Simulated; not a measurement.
Reactions of H₂I₂Sn (`[I][SnH2][I]`).

Gas-phase electronic energies from the program, PBE0-D4/def2-TZVP geometries. CBS: MP2 limit from def2 TZ/QZ plus the TZ coupled-cluster correction, frozen cores. This one scheme is used for every species, atoms too. No spin–orbit coupling; open shells (•) take unrestricted orbitals. Spin–orbit coupling would lower the free atoms: strongly for I, Sn. Elements past krypton have def2 core potentials. Bonds to I, Sn are less sure, by a few kJ/mol each and by 10 to 20 or more in all where they break to atoms, as the def2 sets lack core-valence functions. Each species was taken in one conformer, which may not be the lowest.

**Question.** Order these by ΔE at CCSD(T)/CBS, lowest first. (Estimate.)
A. `[I][SnH2][I]` + `FC([SiH3])Cl` → `[F][SnH2][I]` + `[SiH3]C(Cl)I`
B. `[I][SnH2][I]` + `OB([SiH3])CF` → `[F][SnH2][I]` + `OB([SiH3])CI`
C. `[I][SnH2][I]` + HCl → `[Cl][SnH2][I]` + HI
D. `[I][SnH2][I]` + H–F → `[F][SnH2][I]` + HI
E. `[I][SnH2][I]` + H₂ → `[SnH3][I]` + HI
F. `[I][SnH2][I]` → 2 H• + 2 I• + Sn•

**Answer.** B (-9.7 kJ/mol), A (+11.5 kJ/mol), C (+27.3 kJ/mol), D (+66.1 kJ/mol), E (+100.8 kJ/mol), F (+1069.9 kJ/mol).

Largest T1 diagnostic: 0.013, for `OB([SiH3])CF`.

Wall-clock times of runs on species here (2 to 11 atoms): PBE0-D4/def2-TZVP relaxation (12 runs), 0.15 to 43 s each; PBE0-D4/def2-TZVP vibrational analysis (10 runs), 0.15 s to 3.9 min each. They ran on 2 to 4 threads of various AMD EPYC and Arm Neoverse processors (where recorded). Some hosts were shared, so the times are rough. The program was a development build.
